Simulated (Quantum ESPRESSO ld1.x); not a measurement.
Rn, 86 electrons, occupied as [Rn]. Method: scalar-relativistic Kohn-Sham, LDA (Slater exchange, Perdew-Wang correlation), spin-polarised, spherical densities, point nucleus; computed with ld1.x of Quantum ESPRESSO 7.5.

Normalised radial functions P(r) = r R(r), r in bohr:

```
   r/bohr * 5p, o 6s, + 6p (the largest magnitude, 1.27, reaches the edge; | marks zero, & curves that meet)
0.0009207                             &o
 0.001072                             &o
 0.001248                             &o
 0.001453                             &o
 0.001691                             &o
 0.001953                             &o
 0.002274                             & o
 0.002647                             & o
 0.003081                             & o
 0.003587                             +*o
 0.004176                             +*o
 0.004862                             +*o
  0.00566                             +*o
 0.006589                             |+&
 0.007671                             |+&
  0.00893                             |+&
   0.0104                             |+o*
   0.0121                             |&  *
  0.01409                             |&  *
   0.0164                             o +  *
  0.01909                             o +   *
  0.02205                            o| +    *
  0.02567                           o | +    *
  0.02989                          o  | +     *
  0.03479                          o  | +     *
   0.0405                          o  | +    *
  0.04715                          o  | +   *
  0.05489                           o |+ *
  0.06391                            o&
   0.0744                          * +|o
  0.08661                       *   + | o
   0.1008                    *     +  |   o
   0.1174                  *       +  |    o
   0.1366                   *      +  |   o
   0.1591                       *   + | o
   0.1852                            o&
   0.2156                         o   | +   *
    0.249                       o     |   +       *
   0.2899                      o      |    +         *
   0.3374                        o    |   +         *
   0.3928                            o| +     *
   0.4573                            &|   o
   0.5324                 *       +   |       o
   0.6198        *             +      |         o
   0.7216   *                  +      |       o
     0.84  *                    +     |  o
   0.9779     *                   o + |
    1.138           *       o         |  +
    1.325             o   *           |       +
    1.543           o          *      |           +
    1.796           o             *   |              +
    2.091             o             * |              +
    2.434                 o          *|             +
    2.811                    o        *            +
    3.273                        o    *         +
     3.81                          o  *      +
    4.436                            o*    +
    5.164                            o*  +
    6.011                             & +
    6.998                             &+
    8.147                             &
```

5p: eigenvalue -127.86 eV, 3 radial nodes at r = 0.0652, 0.187, 0.450 bohr, <r> = 0.870 bohr, 90 % of the charge inside 1.25 bohr. 6s: eigenvalue -22.173 eV, 5 radial nodes at r = 0.0173, 0.0702, 0.181, 0.402, 0.904 bohr, <r> = 1.86 bohr, 90 % of the charge inside 2.69 bohr. 6p: eigenvalue -7.891 eV, 4 radial nodes at r = 0.0651, 0.186, 0.436, 1.04 bohr, <r> = 2.48 bohr, 90 % of the charge inside 3.70 bohr.

Cost: the run behind this needed 0.99 s (wall time) on one thread (processor not recorded).
